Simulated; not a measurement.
Results of a calculation; reference values are marked as such.
Exchange energies: the exact (Fock) value of the Kohn-Sham orbitals and density-functional approximations, in hartree. Species: Yb [Xe] 4f14 6s2; Po+ [Hg] 6p3; Mo+ [Kr] 4d5. Code: a radial shooting solver on a logarithmic mesh with Libxc functionals. Model: non-relativistic Kohn-Sham, exchange-only LDA, spin-polarised, spherical densities, point nucleus. Every spin shell is full or empty, so the densities are truly spherical. Functionals are evaluated on that one density, not self-consistently.

functional        Yb       Po+       Mo+
exact       -275.620  -372.797  -119.537
LDA          -265.19   -358.86   -113.33
PW86         -275.51   -371.20   -119.45
OPTX         -281.15   -379.99   -120.81
G96          -277.65   -374.46   -119.96
TPSS         -275.29   -371.08   -119.32
SCAN         -276.44   -372.92   -119.81
MS2          -274.54   -370.23   -118.94
TASK         -270.71   -366.12   -116.76

Run times: 3 timed runs behind this took 0.28 to 0.44 s of wall time each, on one thread (processor not recorded).
